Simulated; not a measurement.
Sm III, configuration [Kr] 4d10 4f7 5s2 5p5 (not the ground configuration).

All-electron calculation, scalar-relativistic Kohn-Sham, HCTH/407, spin-polarised, spherical densities, finite nucleus; open shells are filled with parallel spins first (spin-orbit coupling, left out, can overturn this in heavy ions); Fermi nuclear charge, rms radius 5.0819 fm. Program: a radial shooting solver on a logarithmic mesh with Libxc functionals.

Energy parts (eV):
| part | energy |
|---|---|
| total | -283863.18 |
| kinetic | 303349.48 |
| electron-nucleus | -690398.22 |
| Hartree | 109775.68 |
| exchange-correlation | -6590.12 |

Orbitals (lengths in bohr, moments of r in powers of bohr):
orbital  occ.  eigenvalue (eV)      <r^4>
1s up       1        -46669.83  1.319e-06
1s down     1        -46669.76  1.319e-06
2s up       1        -7642.410  0.0002120
2s down     1        -7642.320  0.0002120
2p up       3        -6822.550  0.0001570
2p down     3        -6822.455  0.0001570
3s up       1        -1682.879   0.008329
3s down     1        -1680.500   0.008293
3p up       3        -1426.297   0.008702
3p down     3        -1423.915   0.008658
3d up       5        -1078.511   0.007009
3d down     5        -1076.670   0.006958
4s up       1        -344.1106     0.2099
4s down     1        -338.2875     0.2091
4p up       3        -259.8595     0.2764
4p down     3        -253.9987     0.2751
4d up       5        -141.5868     0.4535
4d down     5        -135.5812     0.4529
5s up       1         -57.7421      7.285
5s down     1         -52.7969      8.170
5p up       3         -37.5746      14.07
5p down     2         -33.6420      17.38
4f up       7         -15.7637      5.976
4f down     0         -10.2308      14.80

The highest occupied level is 4f up at -15.764 eV. The electron density at the nucleus is 5.561e+05 e/bohr^3 (large components only). The spin density at the nucleus is 0.76 e/bohr^3 (1s -0.49, 2s -0.72, 3s -14.70, 4s 1.52, 5s 15.15). The density falls to 0.001 e/bohr^3 at r = 3.55 bohr. Summed over all electrons, <r^2> = 39.91 bohr^2, which gives a Langevin (diamagnetic) susceptibility term of -31.6 x 10^-6 cm^3/mol. Spin moment in Bohr magnetons: 8.

The calculation behind this took 0.34 s of wall time on one thread (processor not recorded).
